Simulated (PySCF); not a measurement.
C5H7N5.
Z-matrix (Å and degrees, GFN2-xTB geometry), rows numbered from 1:
```
C 
N   1  1.4226
C   2  1.2585  1  120.26
C   3  1.4458  2  122.12  1  -179.96
N   4  1.3264  3  125.79  2     0.18
N   5  1.3253  4  104.07  3   179.94
C   6  1.3603  5  109.97  4     0.08
C   7  1.4527  6  124.91  5   179.90
N   8  1.2570  7  126.32  6  -179.87
N   7  1.3179  6  108.60  5    -0.09
H   1  1.0991  2  113.93  3     0.16
H   1  1.0911  2  108.00  3  -121.93
H   1  1.0910  2  108.00  3   122.25
H   3  1.0998  2  124.11  1     0.00
H   6  1.0092  5  120.48  4   179.94
H   8  1.0875  7  115.85  6     0.15
H   9  1.0201  8  113.72  7    -0.01
```

Computed at PBE0/pcSseg-1 (PySCF, non-relativistic), with Q(14N) = 0.02044 b: N2, 14N (I = 1): χzz = -5.649 MHz, η = 0.410; N5, 14N (I = 1): χzz = -5.315 MHz, η = 0.487; N6, 14N (I = 1): χzz = -2.961 MHz, η = 0.474; N9, 14N (I = 1): χzz = -5.099 MHz, η = 0.546; N10, 14N (I = 1): χzz = -4.402 MHz, η = 0.088.

Q: Find the zero-field quadrupole resonance frequencies of 14N at N2.

A: From ν± = (3/4)|χ|(1 ± η/3) and ν0 = |χ|η/2: ν+ 4.815 MHz, ν− 3.659 MHz, ν0 1.157 MHz (imine nitrogen).

Q: Find the zero-field quadrupole resonance frequencies of 14N at N5.

A: From ν± = (3/4)|χ|(1 ± η/3) and ν0 = |χ|η/2: ν+ 4.633 MHz, ν− 3.338 MHz, ν0 1.295 MHz (pyridine-type nitrogen).

Q: Find the zero-field quadrupole resonance frequencies of 14N at N6.

A: From ν± = (3/4)|χ|(1 ± η/3) and ν0 = |χ|η/2: ν+ 2.572 MHz, ν− 1.870 MHz, ν0 0.701 MHz (pyrrole-type nitrogen).

Q: Find the zero-field quadrupole resonance frequencies of 14N at N9.

A: From ν± = (3/4)|χ|(1 ± η/3) and ν0 = |χ|η/2: ν+ 4.521 MHz, ν− 3.128 MHz, ν0 1.393 MHz (imine nitrogen).

Q: Where would the pure quadrupole (NQR) lines of 14N at N10 fall for the rigid, isolated species?

A: From ν± = (3/4)|χ|(1 ± η/3) and ν0 = |χ|η/2: ν+ 3.398 MHz, ν− 3.205 MHz, ν0 0.193 MHz (pyridine-type nitrogen).

In a crystal, neighbours and librations shift these lines. GFN2-xTB bond lengths can be off by several hundredths of an ångström, more for odd bonds, and the gradients follow them. These gradients aren't converged with respect to the basis.

One conformer stands for the species.

Cost: the PBE0/pcSseg-1 NMR shielding run behind this (17 atoms in its input) took 2 min of wall time on one thread (processor not recorded).
